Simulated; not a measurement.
Results of a calculation; reference values are marked as such.
All-electron atom: Ba33+ in [Ar] 3d5. Level of theory: scalar-relativistic Kohn-Sham, XLYP, spin-polarised, spherical densities, finite nucleus; open shells are filled with parallel spins first (spin-orbit coupling, left out, can overturn this in heavy ions); Fermi nuclear charge, rms radius 4.8378 fm (a radial shooting solver on a logarithmic mesh with Libxc functionals).

Local quantities along the radius. ELF = 1/(1 + alpha^2) is the electron localisation function; alpha = (tau - tau_W)/tau_unif compares the Pauli kinetic energy density with that of the uniform gas (summed over spins); r v_xc is r times the local exchange-correlation potential of spin up (hartree bohr); 4 pi r^2 rho is in e/bohr; s = |grad rho|/(2 (3 pi^2)^(1/3) rho^(4/3)) is the reduced gradient. tau is taken from the large components.

r (bohr),ELF,alpha,r v_xc,4 pi r^2 rho,s
0.001013,0.999,0.02370,-0.1107,2.465,0.7972
0.001287,0.999,0.02386,-0.1215,3.704,0.7123
0.001637,0.999,0.02448,-0.1359,5.519,0.6470
0.002081,0.999,0.02569,-0.1545,8.137,0.5981
0.002645,0.999,0.02766,-0.1777,11.83,0.5631
0.003362,0.999,0.03073,-0.2060,16.92,0.5401
0.004274,0.999,0.03544,-0.2396,23.66,0.5282
0.005434,0.998,0.04274,-0.2784,32.20,0.5267
0.006908,0.997,0.05444,-0.3220,42.30,0.5360
0.008781,0.995,0.07408,-0.3689,53.21,0.5567
0.01116,0.988,0.1091,-0.4165,63.39,0.5899
0.01419,0.970,0.1763,-0.4611,70.74,0.6358
0.01804,0.911,0.3131,-0.4984,73.27,0.6889
0.02293,0.740,0.5934,-0.5253,70.65,0.7260
0.02916,0.467,1.069,-0.5438,65.69,0.6877
0.03706,0.325,1.440,-0.5673,64.25,0.5195
0.04674,0.403,1.217,-0.6353,70.93,0.3382
0.05942,0.630,0.7666,-0.7578,84.17,0.2959
0.07554,0.771,0.5443,-0.8594,92.41,0.3842
0.09603,0.735,0.6007,-0.9032,84.12,0.5311
0.1221,0.456,1.092,-0.8974,63.89,0.6220
0.1552,0.283,1.591,-0.9273,51.84,0.4151
0.1973,0.534,0.9341,-1.091,56.19,0.2440
0.2508,0.787,0.5199,-1.192,57.56,0.3983
0.3188,0.814,0.4786,-1.111,39.74,0.7407
0.4053,0.656,0.7235,-0.8603,15.97,1.427
0.5152,0.236,1.799,-0.5708,3.333,3.159
0.655,0.016,7.852,-0.5934,0.3156,8.705
0.8327,0.000,66.48,-1.460,0.01145,32.10
1.059,0.000,1300,-0.1017,0.0001195,180.2

On this mesh the ELF has minima near r = 0.037, 0.16 bohr, which separate the shells, and maxima near 0.085 (0.78), 0.28 (0.82).

The run behind this took 0.2 s on one thread (processor not recorded).
